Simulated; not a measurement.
Reactions of `CC(C)(C)[O][Ga]([F])[Cl]`.

Gas-phase electronic energies from the program, PBE0-D4/def2-TZVP geometries. CBS: MP2 limit from def2 TZ/QZ plus the TZ coupled-cluster correction, frozen cores. This one scheme is used for every species. For Br, Ga outer-core shells are correlated without core-valence functions, which leaves a few kJ/mol of doubt a bond. Scalar relativity is left out up to krypton. One conformer a species, not always the lowest.

(1) Order these by ΔE at CCSD(T)/CBS, lowest first. (An estimate is asked.)
A. `CC(C)(C)[O][Ga]([F])[Cl]` + HBr → `[F][Ga]([Cl])[Br]` + tert-butanol
B. `CC(C)(C)[O][Ga]([F])[Cl]` + `C=CN[SiH3]` → `C=CN([SiH3])C(C)(C)C` + `[OH][Ga]([F])[Cl]`
C. `CC(C)(C)[O][Ga]([F])[Cl]` + H₂ → `[F][GaH][Cl]` + tert-butanol

Largest T1 diagnostic: 0.014, for `[OH][Ga]([F])[Cl]`.

## Answers

(1) A (-0.62 eV), B (+0.12 eV), C (+0.34 eV).

Wall times of runs on species here: PBE0-D4/def2-TZVP vibrational analysis (6 runs), 0.15 to 88 s each. They ran on 2 threads of AMD EPYC 7R13 (where recorded), plus one NVIDIA H100 GPU for one of the runs. Some shared hosts and GPUs; development build.
